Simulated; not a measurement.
Relaxation of C2H4Ge2 (drawn as [H][Ge@SP1]1=[C]([GeH])[CH2]1). Method: B3LYP (VWN5)/def2-TZVP, restricted.

Input:
```yaml
crystal:
  periodic: [false, false, false]
  atoms:
    - { symbol: Ge, position_ang: [2.1114, 0.768, -0.8236] }
    - { symbol: Ge, position_ang: [-1.4222, 0.763, 0.1037] }
    - { symbol: C, position_ang: [-0.5072, -0.9825, -0.0033] }
    - { symbol: C, position_ang: [0.3268, 0.2244, -0.314] }
    - { symbol: H, position_ang: [2.9973, 0.5546, 0.4461] }
    - { symbol: H, position_ang: [-2.4269, 1.7478, 0.4276] }
    - { symbol: H, position_ang: [-0.3365, -1.3989, 0.9965] }
    - { symbol: H, position_ang: [-0.7426, -1.6764, -0.833] }
basis:
  gaussian: { orbitals: def2-TZVP }
hamiltonian:
  xc: b3lyp5
magnetization:
  spin_polarized: false
relax:
  f_tol: 0.004
  max_steps: 150
  escape_saddle: false
```

Output:

```
[...]
these checks for a lower state are left out or cut short: starts, cluster_reference, orbital_swaps, neighbouring_geometries, increment
integrals: 0.12 GiB planned
1314 factors; their error is unknown
mean field: 1.10 GiB planned
mean field evaluation 192: about -115168.1916 eV, gradient 1.5e-5 eV
mean field -115168.19162366 eV, -4232.3529783655 hartree, gradient 1.5e-5 eV, S^2 0.000000; 0 other end points of the search recorded, 0 dependent functions left out
the calculation of the forces begins
reference -115168.19187093 eV, -4232.3529874525 hartree; 40, 40 occupied and 142, 142 virtual orbitals, 1314 factors
relax step  23: F+E_penalty+E_count = -115168.19162366 eV  Δ(F+E_penalty+E_count) = -4.901e-2 eV  max|allowed force component| = 1.619e-1 eV/Å  Δτ_max = 0.0904 Å  (34 SCF iters, accepted)
these checks for a lower state are left out or cut short: starts, cluster_reference, orbital_swaps, neighbouring_geometries, increment
integrals: 0.12 GiB planned
1314 factors; their error is unknown
mean field: 1.10 GiB planned
mean field -115168.19985407 eV, -4232.3532808275 hartree, gradient 1.8e-5 eV, S^2 0.000000; 0 other end points of the search recorded, 0 dependent functions left out
the calculation of the forces begins
reference -115168.20010048 eV, -4232.3532898827 hartree; 40, 40 occupied and 142, 142 virtual orbitals, 1314 factors
relax step  24: F+E_penalty+E_count = -115168.19985407 eV  Δ(F+E_penalty+E_count) = -8.230e-3 eV  max|allowed force component| = 1.670e-1 eV/Å  Δτ_max = 0.0575 Å  (33 SCF iters, accepted)
these checks for a lower state are left out or cut short: starts, cluster_reference, orbital_swaps, neighbouring_geometries, increment
integrals: 0.12 GiB planned
1314 factors; their error is unknown
mean field: 1.10 GiB planned
mean field -115168.22837748 eV, -4232.3543290435 hartree, gradient 9.8e-6 eV, S^2 0.000000; 0 other end points of the search recorded, 0 dependent functions left out
the calculation of the forces begins
reference -115168.22862047 eV, -4232.3543379730 hartree; 40, 40 occupied and 142, 142 virtual orbitals, 1314 factors
relax step  25: F+E_penalty+E_count = -115168.22837748 eV  Δ(F+E_penalty+E_count) = -2.852e-2 eV  max|allowed force component| = 3.735e-1 eV/Å  Δτ_max = 0.1956 Å  (40 SCF iters, accepted)
these checks for a lower state are left out or cut short: starts, cluster_reference, orbital_swaps, neighbouring_geometries, increment
integrals: 0.12 GiB planned
1314 factors; their error is unknown
mean field: 1.11 GiB planned
mean field -115168.28703757 eV, -4232.3564847620 hartree, gradient 8.9e-6 eV, S^2 0.000000; 0 other end points of the search recorded, 0 dependent functions left out
the calculation of the forces begins
reference -115168.28727911 eV, -4232.3564936384 hartree; 40, 40 occupied and 142, 142 virtual orbitals, 1314 factors
relax step  26: F+E_penalty+E_count = -115168.28703757 eV  Δ(F+E_penalty+E_count) = -5.866e-2 eV  max|allowed force component| = 4.763e-1 eV/Å  Δτ_max = 0.1948 Å  (33 SCF iters, accepted)
these checks for a lower state are left out or cut short: starts, cluster_reference, orbital_swaps, neighbouring_geometries, increment
integrals: 0.12 GiB planned
1314 factors; their error is unknown
mean field: 1.10 GiB planned
mean field -115168.31398781 eV, -4232.3574751650 hartree, gradient 9.5e-6 eV, S^2 0.000000; 0 other end points of the search recorded, 0 dependent functions left out
the calculation of the forces begins
reference -115168.31423056 eV, -4232.3574840860 hartree; 40, 40 occupied and 142, 142 virtual orbitals, 1314 factors
relax step  27: F+E_penalty+E_count = -115168.31398781 eV  Δ(F+E_penalty+E_count) = -2.695e-2 eV  max|allowed force component| = 7.431e-1 eV/Å  Δτ_max = 0.1730 Å  (40 SCF iters, accepted)
these checks for a lower state are left out or cut short: starts, cluster_reference, orbital_swaps, neighbouring_geometries, increment
integrals: 0.12 GiB planned
1314 factors; their error is unknown
mean field: 1.11 GiB planned
mean field evaluation 224: about -115167.8811 eV, gradient 6.2e0 eV
mean field -115168.37776565 eV, -4232.3598189573 hartree, gradient 1.2e-5 eV, S^2 0.000000; 0 other end points of the search recorded, 0 dependent functions left out
the calculation of the forces begins
reference -115168.37800598 eV, -4232.3598277892 hartree; 40, 40 occupied and 142, 142 virtual orbitals, 1314 factors
relax step  28: F+E_penalty+E_count = -115168.37776565 eV  Δ(F+E_penalty+E_count) = -6.378e-2 eV  max|allowed force component| = 2.081e-1 eV/Å  Δτ_max = 0.0725 Å  (33 SCF iters, accepted)
these checks for a lower state are left out or cut short: starts, cluster_reference, orbital_swaps, neighbouring_geometries, increment
integrals: 0.12 GiB planned
1314 factors; their error is unknown
mean field: 1.10 GiB planned
mean field -115168.37853075 eV, -4232.3598470742 hartree, gradient 9.8e-6 eV, S^2 0.000000; 0 other end points of the search recorded, 0 dependent functions left out
the calculation of the forces begins
reference -115168.37877205 eV, -4232.3598559420 hartree; 40, 40 occupied and 142, 142 virtual orbitals, 1314 factors
relax step  29: F+E_penalty+E_count = -115168.37853075 eV  Δ(F+E_penalty+E_count) = -7.651e-4 eV  max|allowed force component| = 5.434e-1 eV/Å  Δτ_max = 0.0303 Å  (33 SCF iters, accepted)
these checks for a lower state are left out or cut short: starts, cluster_reference, orbital_swaps, neighbouring_geometries, increment
integrals: 0.12 GiB planned
1314 factors; their error is unknown
mean field: 1.10 GiB planned
mean field -115168.38334041 eV, -4232.3600238261 hartree, gradient 9.3e-6 eV, S^2 0.000000; 0 other end points of the search recorded, 0 dependent functions left out
the calculation of the forces begins
reference -115168.38358156 eV, -4232.3600326882 hartree; 40, 40 occupied and 142, 142 virtual orbitals, 1314 factors
relax step  30: F+E_penalty+E_count = -115168.38334041 eV  Δ(F+E_penalty+E_count) = -4.810e-3 eV  max|allowed force component| = 5.341e-2 eV/Å  Δτ_max = 0.0158 Å  (34 SCF iters, accepted)
these checks for a lower state are left out or cut short: starts, cluster_reference, orbital_swaps, neighbouring_geometries, increment
integrals: 0.12 GiB planned
1314 factors; their error is unknown
mean field: 1.10 GiB planned
mean field -115168.38339305 eV, -4232.3600257606 hartree, gradient 9.2e-6 eV, S^2 0.000000; 0 other end points of the search recorded, 0 dependent functions left out
the calculation of the forces begins
reference -115168.38363422 eV, -4232.3600346235 hartree; 40, 40 occupied and 142, 142 virtual orbitals, 1314 factors
relax step  31: F+E_penalty+E_count = -115168.38339305 eV  Δ(F+E_penalty+E_count) = -5.264e-5 eV  max|allowed force component| = 5.561e-3 eV/Å  Δτ_max = 0.0037 Å  (36 SCF iters, accepted)
these checks for a lower state are left out or cut short: starts, cluster_reference, orbital_swaps, neighbouring_geometries, increment
integrals: 0.12 GiB planned
1314 factors; their error is unknown
mean field: 1.10 GiB planned
mean field evaluation 256: about -115168.3834 eV, gradient 3.2e-3 eV
mean field -115168.38339805 eV, -4232.3600259444 hartree, gradient 9.2e-6 eV, S^2 0.000000; 0 other end points of the search recorded, 0 dependent functions left out
the calculation of the forces begins
reference -115168.38363920 eV, -4232.3600348064 hartree; 40, 40 occupied and 142, 142 virtual orbitals, 1314 factors
relax step  32: F+E_penalty+E_count = -115168.38339805 eV  Δ(F+E_penalty+E_count) = -5.003e-6 eV  max|allowed force component| = 1.294e-3 eV/Å  Δτ_max = 0.0013 Å  (36 SCF iters, accepted)
integrals: 0.12 GiB planned
1314 factors; their error is unknown
mean field: 1.10 GiB planned
mean field -115168.38339805 eV, -4232.3600259444 hartree, gradient 9.2e-6 eV, S^2 0.000000; 1 other end points of the search recorded, 0 dependent functions left out
the calculation of the forces begins
reference -115168.38363920 eV, -4232.3600348064 hartree; 40, 40 occupied and 142, 142 virtual orbitals, 1314 factors
Total energy: -115168.38363920 eV, -4232.3600348064 hartree
Atom 0 at     1.361553     1.122710    -0.272044 Å, force     0.000592    -0.000679    -0.000297 eV/Å
Atom 1 at    -1.074515     1.241385     0.701644 Å, force    -0.000782    -0.000454     0.000093 eV/Å
Atom 2 at    -0.190897    -1.572509    -0.285845 Å, force    -0.000175    -0.001294    -0.000223 eV/Å
Atom 3 at    -0.033714    -0.277833    -0.050673 Å, force     0.000158     0.001025     0.000336 eV/Å
Atom 4 at     0.593234     1.674565     1.279880 Å, force     0.000169     0.000328     0.000342 eV/Å
Atom 5 at    -0.134512     2.103637    -0.592988 Å, force    -0.000051     0.000560    -0.000271 eV/Å
Atom 6 at     0.590592    -2.187561    -0.730054 Å, force     0.000322     0.000330    -0.000230 eV/Å
Atom 7 at    -1.111641    -2.104395    -0.049920 Å, force    -0.000233     0.000184     0.000249 eV/Å
Dipole moment:    -0.006849    -0.056628    -0.010293 e Å
```

Vibrations at the relaxed geometry, end of the output:

```
Total energy: -115168.38368169 eV, -4232.3600363679 hartree
Atom 0 at     1.361553     1.122710    -0.272044 Å, force     0.000556    -0.000737    -0.000210 eV/Å
Atom 1 at    -1.074515     1.241385     0.701644 Å, force    -0.000788    -0.000428     0.000110 eV/Å
Atom 2 at    -0.190897    -1.572509    -0.285845 Å, force    -0.000116    -0.001310    -0.000182 eV/Å
Atom 3 at    -0.033714    -0.277833    -0.050673 Å, force     0.000152     0.001067     0.000360 eV/Å
Atom 4 at     0.593234     1.674565     1.279880 Å, force     0.000197     0.000409     0.000341 eV/Å
Atom 5 at    -0.134512     2.103637    -0.592988 Å, force    -0.000055     0.000462    -0.000325 eV/Å
Atom 6 at     0.590592    -2.187561    -0.730054 Å, force     0.000296     0.000356    -0.000333 eV/Å
Atom 7 at    -1.111641    -2.104395    -0.049920 Å, force    -0.000242     0.000180     0.000238 eV/Å
Dipole moment:    -0.006853    -0.056625    -0.010289 e Å
Vibrations: 194.04 251.75 285.63 460.36 468.86 573.24 580.17 790.39 808.98 970.91 977.27 1089.99 1313.33 1442.86 1474.12 1681.97 3063.92 3120.24 cm⁻¹, zero-point energy 1.211823 eV
```

Outcome: it rearranges (lost Ge2–C3; formed Ge1–Ge2, Ge1–H6, Ge2–H5); minimum. Another start of this set ends 10.4 kcal/mol lower at this level ([CH3][Ge]1=[Ge]=[CH]1; Cs). Bonds are judged by distance (1.2 times the sum of covalent radii, 1.32 for bridging hydrogen, 1.5 where pieces are held stiffly; atoms across a flat four-ring of two O, N, S or halogen bridges, and doubly bridged s-block atoms, are not joined). Atom labels in these lines count from 1, the log counts from 0.
